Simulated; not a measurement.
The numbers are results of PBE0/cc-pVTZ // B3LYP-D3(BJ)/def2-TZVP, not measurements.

Input:
```yaml
crystal:
  periodic: [false, false, false]
  atoms:
    - { symbol: B, position_ang: [-0.204011, 0.006768, -0.38861] }
    - { symbol: S, position_ang: [1.630229, -0.05408, 0.007945] }
    - { symbol: H, position_ang: [-0.701164, 1.085802, -0.390953] }
    - { symbol: H, position_ang: [-0.725059, -1.038492, -0.606377] }
basis:
  gaussian: { orbitals: cc-pVTZ }
hamiltonian:
  xc: pbe0
total_charge: 1
magnetization:
  spin_polarized: true
  initial_magnetization: 2
```

Output:

```
WARN dft: RAYON_NUM_THREADS=2 ignored (pool sized by the plan → 2); use --threads N
Functional definition: PBE0
616 factors; their error is unknown
mean field evaluation 1: about -11526.5873 eV, gradient 1.7e1 eV
mean field evaluation 2: about -11526.3368 eV, gradient 1.7e1 eV
mean field evaluation 4: about -11528.5958 eV, gradient 6.0e-1 eV
mean field evaluation 8: about -11528.6074 eV, gradient 3.2e-2 eV
mean field evaluation 16: about -11528.4690 eV, gradient 1.9e0 eV
mean field -11528.60744737 eV, -423.6685093199 hartree, gradient 6.9e-5 eV, S^2 2.006993; 2 other end points of the search recorded, 0 dependent functions left out
reference -11528.60747118 eV, -423.6685101950 hartree; 12, 10 occupied and 80, 82 virtual orbitals, 616 factors
Total energy: -11528.60747118 eV, -423.6685101950 hartree
```
